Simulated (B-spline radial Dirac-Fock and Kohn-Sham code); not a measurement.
Photoemission from Sg⁴⁺ at 7470 eV, detector at θ = 54.7°, φ = 0°

System: the Sg⁴⁺ ion, configuration [Rn] 5f14 6d2 (predicted ground configuration). Calculated with a radial atomic solver, using Dirac-Hartree-Slater photoionisation with a Latter tail; cross sections with all multipoles, angular parameters from the dipole term and its interference with E2. Thresholds are orbital energies of the model. For linearly polarised light dσ/dΩ = σ/(4π) [1 + β P₂(cos θ) + (δ + γ cos²θ) sin θ cos φ], with θ from the polarisation vector and φ the angle between the beam and the projection of the electron momentum on the plane normal to the polarisation. The dipole factor is 1 + βP₂ and the non-dipole term is the rest of the bracket. Open shells are filled statistically over j.

```tsv
subshell	threshold (eV)	σ (kb)	β	γ	δ	dipole factor	non-dipole term	dσ/dΩ (kb/sr)
3p3/2	6383.0	36.4	0.98	0.31	0.070	1.001	+0.141	3.30
3d3/2	5688.8	52.0	0.89	-0.37	0.030	1.001	-0.076	3.83
3d5/2	5336.6	66.9	1.12	-0.22	0.037	1.001	-0.030	5.17
4s	2457.5	3.16	1.48	0.80	-0.009	1.001	+0.211	0.305
4p1/2	2246.8	4.13	1.63	0.20	-0.026	1.001	+0.032	0.340
4p3/2	1708.2	10.5	1.59	-0.05	0.008	1.001	-0.008	0.830
4d3/2	1374.5	10.3	1.39	0.25	0.080	1.001	+0.134	0.934
4d5/2	1282.2	13.4	1.37	0.43	0.067	1.001	+0.172	1.25
4f5/2	841.7	4.19	1.03	1.11	0.241	1.001	+0.500	0.501
4f7/2	814.9	5.01	0.98	1.16	0.245	1.001	+0.517	0.606
5s	634.6	1.00	1.53	0.54	-0.011	1.001	+0.137	0.0908
5p1/2	543.0	1.24	1.71	0.07	-0.024	1.002	-0.001	0.0986
5p3/2	395.2	2.86	1.65	-0.05	0.012	1.001	-0.003	0.227
5d3/2	260.1	2.35	1.45	0.37	0.078	1.001	+0.163	0.218
5d5/2	238.4	2.99	1.39	0.54	0.066	1.001	+0.199	0.285
5f5/2	83.13	0.674	1.03	1.15	0.231	1.001	+0.502	0.0806
5f7/2	79.13	0.791	0.98	1.20	0.236	1.001	+0.518	0.0956
6s	139.5	0.229	1.54	0.48	-0.012	1.001	+0.120	0.0204
6p1/2	109.0	0.248	1.72	0.05	-0.024	1.002	-0.005	0.0197
6p3/2	81.51	0.502	1.67	-0.04	0.013	1.001	-0.001	0.0400
6d3/2	46.57	0.0519	1.46	0.39	0.077	1.001	+0.168	0.00483
6d5/2	44.20	0.0638	1.39	0.55	0.065	1.001	+0.204	0.00612
```
